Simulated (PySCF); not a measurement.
Method: PBE0-D3(BJ)/def2-TZVP // PBE0-D3(BJ)/def2-SVP (PySCF). Isolated molecules, 0 K electronic values unless said otherwise. 

Reference species (SMILES): `c1ccc2occc2c1` (neutral, multiplicity 1).

```
Quantity                                             Value
------------------------------------------------  --------
LUMO                                              -0.70 eV
dipole moment                                       0.69 D
adiabatic ionisation energy (no zero-point term)   8.10 eV
HOMO–LUMO gap                                      5.78 eV
```

Changed species: `B1C=Cc2ccccc21` (E = [BH]; the reference has E = O).

Question: What does the change do to the LUMO, dipole moment, adiabatic ionisation energy (no zero-point term) and HOMO–LUMO gap?

Answer: the LUMO decreases by 1.97 eV, to -2.67 eV; the dipole moment increases by 0.59 D, to 1.28 D; the adiabatic ionisation energy (no zero-point term) is nearly the same; the HOMO–LUMO gap falls by 1.94 eV, to 3.84 eV.
